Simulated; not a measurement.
Consider the formal exchange of groups at a Te–C bond: `OC[TeH]` + `[CH3][AlH][CH3]` → `[CH3][AlH][CH2][TeH]` + CH₃OH.

Program: an electronic-structure code. Geometries: PBE0-D4/def2-TZVP. ΔE: electronic, gas phase. CCSD(T)/CBS is the MP2 limit (def2-TZVPP, def2-QZVPP) plus CCSD(T) − MP2 in def2-TZVPP, frozen cores. This one scheme is used for every species. Functionals use def2-TZVPP. B3LYP here is the variant with VWN-RPA as its local correlation; programs differ in this. def2 core potentials past Kr. For Te outer-core shells are correlated without core-valence functions, which leaves a few kJ/mol of doubt a bond. One conformer a species, not always the lowest. Close contacts that the SMILES don't draw, and that count in the energies: Te···Al 2.86 Å in `[CH3][AlH][CH2][TeH]`.

CCSD(T)/CBS gives -6.6 kcal/mol.

Q: Another level gave -4.0 kcal/mol. Which?
A. B3LYP/def2-TZVPP
B. B3LYP-D4/def2-TZVPP
C. CCSD/def2-TZVPP
D. MP2/def2-TZVPP

A: B. B3LYP-D4 -4.0, CCSD/def2-TZVPP -5.6, MP2/def2-TZVPP -6.7, B3LYP -2.4 kcal/mol.

Largest T1 diagnostic among the species: 0.011.

The D4 term adds −1.6 kcal/mol with B3LYP and −0.9 kcal/mol with PBE0; it sums over pairs of atoms, weighted by their polarisabilities, and B3LYP, whose exchange is more repulsive, gets the larger term. In def2-TZVPP, CCSD(T) changes the Hartree–Fock value by −2.5 kcal/mol (the triples alone add −0.5 kcal/mol) and MP2 changes it by −3.1 kcal/mol. From PBE to PBE0 (25 % exact exchange), in def2-TZVPP and without D4, ΔE moves by −0.9 kcal/mol.

CCSD(T)/CBS has its own doubt, a few kJ/mol and more with outer-core shells, so smaller differences from it don't rank the levels.

Wall-clock times of runs on species here (6 to 11 atoms): PBE0-D4/def2-TZVPP single point (4 runs), 1.2 to 3.4 s each on 2 to 4 threads; PBE0-D4/def2-TZVP relaxation (4 runs), 6 to 32 s each on 2 to 4 threads; CCSD(T)/def2-TZVPP single point (4 runs), 6.5 s to 3.5 min each on 2 to 4 threads; CCSD(T)/def2-QZVPP single point, 87 s on 2 threads. The processor was Arm Neoverse V1 (where recorded). Some hosts were shared, so the times are rough. The program was a development build.
